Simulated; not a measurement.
Job for the program: U-CCSD(T)/cc-pVDZ on BH6N (SMILES B.N), a point of a bond scan (R = 1.631 Å).

Input:
```yaml
crystal:
  periodic: [false, false, false]
  atoms:
    - {symbol: B, position_ang: [0.24110658, 0.71646625, 0.54143343]}
    - {symbol: H, position_ang: [1.34732960, 0.10906709, 1.57472190]}
    - {symbol: H, position_ang: [0.69017431, 1.54276761, -0.21704457]}
    - {symbol: H, position_ang: [-0.78508878, 1.06009332, 1.07861883]}
    - {symbol: N, position_ang: [-0.18885986, -0.56121119, -0.42410721]}
    - {symbol: H, position_ang: [-0.58238584, -1.31760815, 0.12826495]}
    - {symbol: H, position_ang: [0.61665346, -0.92530833, -0.92480236]}
    - {symbol: H, position_ang: [-0.88339810, -0.28033829, -1.11028583]}
basis:
  gaussian:
    orbitals: cc-pVDZ
correlation: {method: ccsd_t, electrons: outside_noble_gas}
scf: {omitted_lower_state_checks: [cluster_reference]}
magnetization: {spin_polarized: true, initial_magnetization: 0}
```

Output:

```
WARN dft: RAYON_NUM_THREADS=1 ignored (pool sized by the plan → 1); use --threads N
Functional definition: HF
these checks for a lower state are left out or cut short: cluster_reference
integrals: 0.04 GiB planned
522 factors; integrals over basis functions are off by at most 1.5e-3 eV
mean field: 0.11 GiB planned
mean field evaluation 1: about -2245.7331 eV, gradient 1.6e1 eV
mean field evaluation 2: about -2245.8034 eV, gradient 1.6e1 eV
mean field evaluation 4: about -2247.2858 eV, gradient 1.8e0 eV
mean field evaluation 8: about -2247.3053 eV, gradient 6.7e-2 eV
mean field -2247.30535348 eV, -82.5869484622 hartree, gradient 7.2e-6 eV, S^2 0.000000; 0 other end points of the search recorded, 0 dependent functions left out
2 core orbitals not correlated
reference -2247.30535348 eV, -82.5869484622 hartree; 7, 7 occupied and 49, 49 virtual orbitals, 522 factors
second order -8.11217429 eV of doubles, -0.00000000 eV of singles
coupled cluster: 0.17 GiB planned
cycle   1  -8.82952267 eV  change   -7.2e-1 eV  update   6.4e-2
cycle   2  -9.12971501 eV  change   -3.0e-1 eV  update   2.2e-2
cycle   3  -9.15782228 eV  change   -2.8e-2 eV  update   6.4e-3
cycle   4  -9.15659241 eV  change    1.2e-3 eV  update   1.9e-3
cycle   5  -9.15615910 eV  change    4.3e-4 eV  update   4.9e-4
cycle   6  -9.15600301 eV  change    1.6e-4 eV  update   1.6e-4
cycle   7  -9.15597875 eV  change    2.4e-5 eV  update   4.6e-5
cycle   8  -9.15598507 eV  change   -6.3e-6 eV  update   1.6e-5
perturbative correction -0.21201039 eV, -0.0077912381 hartree
Total energy: -2256.67334894 eV, -82.9312159455 hartree
Checks for a lower state left out: cluster_reference
```

Self-consistency was reached.

Cost: very roughly 1.8 core-seconds.
